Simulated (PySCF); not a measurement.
**Spinor energies of At⁴⁸⁺ (astatine, charge +48)**

Start: [Kr] 4d1; 4d5/2 filled at m_j = +5/2. Calculated with PySCF 2.14 in an uncontracted even-tempered set (16 s from 6.8 bohr⁻², ratio 2.8; 14 p from 8.9 bohr⁻², ratio 2.8; 9 d from 8.9 bohr⁻², ratio 2.8; 3 f from 32 bohr⁻², ratio 3): generalised Hartree-Fock with the X2C-1e Hamiltonian and a Gaussian nucleus; one run each with spin-orbit coupling (SO) screened by Boettger's factors, then bare. This is a chosen level, not necessarily the ground level.

| spinor shell | electrons | ε, screened SO (eV) | ε, bare SO (eV) | weight of nominal j (bare SO) | rms radius, bare SO (bohr) |
| --- | --- | --- | --- | --- | --- |
| 1s1/2 | 2 | -98708.8 | -98706.0 | 1.000 | 0.0172 |
| 2s1/2 | 2 | -20068.1 | -20067.2 | 1.000 | 0.0694 |
| 2p1/2 | 2 | -19371.8 | -19429.8 | 1.000 | 0.0583 |
| 2p3/2 | 4 | -16765.0 | -16748.7 | 1.000 | 0.0672 |
| 3s1/2 | 2 | -6740.4 | -6740.1 | 1.000 | 0.175 |
| 3p1/2 | 2 | -6432.7 | -6446.0 | 1.000 | 0.166 |
| 3p3/2 | 4 | -5816.1 | -5812.2 | 1.000 | 0.183 |
| 3d3/2 | 4 | -5331.6 | -5342.4 | 1.000 | 0.159 |
| 3d5/2 | 6 | -5203.3 | -5196.6 | 1.000 | 0.164 |
| 4s1/2 | 2 | -3101.9 | -3101.8 | 1.000 | 0.367 |
| 4p1/2 | 2 | -2964.7 | -2969.0 | 1.000 | 0.360 |
| 4d5/2 | 1 | -2536.6 | -2534.4 | 1.000 | 0.376 |

(1) Where does 4p3/2 lie, and what is the 4p spin-orbit splitting (bare SO)?

```json
{"quantity": "E (hartree)", "screened SO": "-21264.56554", "bare SO": "-21267.29353"}
{"quantity": "M_J", "screened SO": "5/2", "bare SO": "5/2"}
{"quantity": "⟨J²⟩", "screened SO": "8.751", "bare SO": "8.751"}
{"quantity": "⟨L²⟩", "screened SO": "6.151", "bare SO": "6.160"}
{"quantity": "⟨S²⟩", "screened SO": "0.900", "bare SO": "0.910"}
```

Each row is a mean over spinors that exchange with the open shell spreads, by up to 17.169 eV (4p3/2).

Breit and QED terms are absent; they matter most for the inner s and p1/2 levels.

Densities and radii are taken from the X2C orbitals without a picture-change correction, which distorts them close to the nucleus.

## Answers

(1) At -2768.3 eV, 200.68 eV above 4p1/2.
